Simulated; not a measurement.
`BN[SiH2]C` + CH₃OH → `BOC` + `C[SiH2]N` at 600 K and 1 bar (ligand exchange at a B–N bond).

Calculated with an electronic-structure code (gas phase, PBE0-D4/def2-TZVP geometries, no zero-point term in ΔE). CBS: MP2 limit from def2 TZ/QZ plus the TZ coupled-cluster correction, frozen cores. This one scheme is used for every species. Each species was taken in one conformer, which may not be the lowest.

```tsv
species	CCSD(T)/CBS energy (Eh)	H − E (kJ/mol)	S (J/(mol·K))
`BN[SiH2]C`	-411.50828	304.7	427.5
CH₃OH	-115.61712	163.6	277.3
`BOC`	-141.04597	205.8	323.1
`C[SiH2]N`	-386.08232	261.1	384.5
```

H − E and S are ideal-gas, rigid-rotor, harmonic terms from PBE0-D4/def2-TZVP, for one conformer and one mirror image of each species. 1 Eh = 2625.50 kJ/mol, R = 8.31446 J/(mol·K).

By hand: ΔE, ΔH, ΔS and ΔG.

ΔE = (-141.04597) + (-386.08232) − (-411.50828) − (-115.61712) = -0.00289 Eh = -7.6 kJ/mol. Δ(H − E) = 205.8 + 261.1 − 304.7 − 163.6 = -1.4, so ΔH = -9.0 kJ/mol. ΔS = 323.1 + 384.5 − 427.5 − 277.3 = 2.8 J/(mol·K). ΔG = -9.0 − 600 × (2.8)/1000 = -10.7 kJ/mol.

By hand: the equilibrium constant, and the temperature at which ΔG would vanish if ΔH and ΔS stayed fixed.

log₁₀ K = −ΔG/(RT ln 10) = 0.9. ΔH and −TΔS have one sign here, so there is no such temperature. One of them is within its doubt of zero, so this could turn.

The number of gas molecules stays the same, so ΔS is small and ΔH decides. A doubt of 5 kJ/mol in ΔE shifts log₁₀ K by 0.4 here. Other conformers and mirror images would add mixing entropy, several J/(mol·K) or more a flexible species. Modes under 60 cm⁻¹, often nearly free rotors, make the harmonic entropy too high. These are equilibria of isolated gas molecules and say nothing of rates. Largest T1 diagnostic: 0.014 (customary marks: 0.02 for closed shells, 0.045 for open ones).

Wall-clock times of runs on species here (6 to 12 atoms): PBE0-D4/def2-TZVP relaxation (4 runs), 6 to 37 s each; PBE0-D4/def2-TZVP vibrational analysis (4 runs), 28 s to 3.8 min each. They ran on 2 to 4 threads of Arm Neoverse V1 (where recorded). Some hosts were shared, and the program was a development build.
